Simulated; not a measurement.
Reactions of CH5Cl3SSiTi, SMILES `C[SiH2][S][Ti]([Cl])([Cl])[Cl]`.

Calculated with an electronic-structure code (gas phase, PBE0-D4/def2-TZVP geometries, no zero-point term in ΔE). CCSD(T)/CBS adds triple-zeta CCSD(T) − MP2 to the extrapolated MP2 energy (def2 sets, frozen cores). This one scheme is used for every species. def2 core potentials past Kr. For Br, Ga, I, Ti outer-core shells are correlated without core-valence functions, which leaves a few kJ/mol of doubt a bond. Scalar relativity is left out up to krypton. Each species was taken in one conformer, which may not be the lowest.

```
                                                                                             reaction  HF/CBS(def2) (eV)  CCSD(T)/CBS(def2) (eV)
                 `C[SiH2][S][Ti]([Cl])([Cl])[Cl]` + `CSS` → `[SH][Ti]([Cl])([Cl])[Cl]` + `C[SiH2]SSC`               0.11                    0.19
    `C[SiH2][S][Ti]([Cl])([Cl])[Cl]` + `Cl[SiH2]Br` → `[Cl][Ti]([Cl])([Cl])[Br]` + `C[SiH2]S[SiH2]Cl`              -0.16                   -0.04
                     `C[SiH2][S][Ti]([Cl])([Cl])[Cl]` + H–F → `C[SiH2]F` + `[SH][Ti]([Cl])([Cl])[Cl]`              -1.01                   -0.51
    `C[SiH2][S][Ti]([Cl])([Cl])[Cl]` + `[SH][GaH2]` → `C[SiH2][S][GaH2]` + `[SH][Ti]([Cl])([Cl])[Cl]`               0.06                    0.19
          `C[SiH2][S][Ti]([Cl])([Cl])[Cl]` + `[SiH3]I` → `[Cl][Ti]([Cl])([Cl])[I]` + `C[SiH2]S[SiH3]`              -0.11                   -0.04
`C[SiH2][S][Ti]([Cl])([Cl])[Cl]` + `C[NH][AlH2]` → `C[SiH2][N](C)[AlH2]` + `[SH][Ti]([Cl])([Cl])[Cl]`               0.16                    0.32
                             `C[SiH2][S][Ti]([Cl])([Cl])[Cl]` → `[SH][Ti]([Cl])([Cl])[Cl]` + `C[SiH]`               2.96                    3.32
                    `C[SiH2][S][Ti]([Cl])([Cl])[Cl]` + HBr → `C[SiH2]Br` + `[SH][Ti]([Cl])([Cl])[Cl]`              -0.45                   -0.16
 `C[SiH2][S][Ti]([Cl])([Cl])[Cl]` + `N[PH][AlH2]` → `C[SiH2]N[PH][AlH2]` + `[SH][Ti]([Cl])([Cl])[Cl]`               0.06                    0.28
```

Largest T1 diagnostic: 0.026, for `[SH][Ti]([Cl])([Cl])[Cl]`, so its coupled-cluster energy is less sure.

Wall-clock times of runs on species here (2 to 15 atoms): PBE0-D4/def2-TZVP relaxation (21 runs), 0.76 to 70 s each on 2 to 4 threads, plus one NVIDIA H100 GPU for 3 of the runs; PBE0-D4/def2-TZVP vibrational analysis (19 runs), 1.2 s to 4.6 min each on 2 to 4 threads, plus one NVIDIA H100 GPU for 3 of the runs. They ran on various AMD EPYC, Arm Neoverse and Intel Xeon processors (where recorded). Some hosts and some GPUs were shared with other jobs. The program was a development build.
